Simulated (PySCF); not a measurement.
C3H6N2Si, SMILES N1=CC=N[SiH2]C1.

Geometry optimised at B3LYP-D3(BJ)/def2-SVP. The structure was generated by enumeration, and PubChem lists no compound with its InChIKey, so it may never have been made. One conformer was computed; it need not be the lowest.

Two levels are set side by side: TDDFT-PBE/def2-SVPD (PySCF) and TDDFT-PBE0/def2-SVPD (PySCF). Vertical, same geometry. The lowest singlet is HOMO→LUMO 100 % with PBE and HOMO→LUMO 99 % with the other functional; states are paired by order. Differences are taken from unrounded values.

```json
[
 {"quantity": "lowest singlet excitation (eV)", "TDDFT-PBE0": "2.57"},
 {"quantity": "lowest triplet excitation (TDA) (eV)", "TDDFT-PBE0": "2.03"},
 {"quantity": "first bright state (f over 0.05) (eV)", "TDDFT-PBE0": "6.91"},
 {"quantity": "its oscillator strength", "TDDFT-PBE0": "0.08"}
]
```

What does TDDFT-PBE give, and how far is it from TDDFT-PBE0? (An estimate is asked for; the answer gives what the named calculation found.)


| quantity | TDDFT-PBE | TDDFT-PBE minus TDDFT-PBE0 |
|---|---|---|
| lowest singlet excitation (eV) | 2.14 | -0.43 |
| lowest triplet excitation (TDA) (eV) | 1.68 | -0.35 |
| first bright state (f over 0.05) (eV) | 6.02 | -0.88 |
| its oscillator strength | 0.05 | -0.03 |

Functionals without exact exchange tend to place singlet excitations lower, as here. Differences between two approximate levels are no errors against the true value.

Rough cost on one machine, each run with all the roots and properties that it gave: TDDFT-PBE0 against TDDFT-PBE about 5 times.
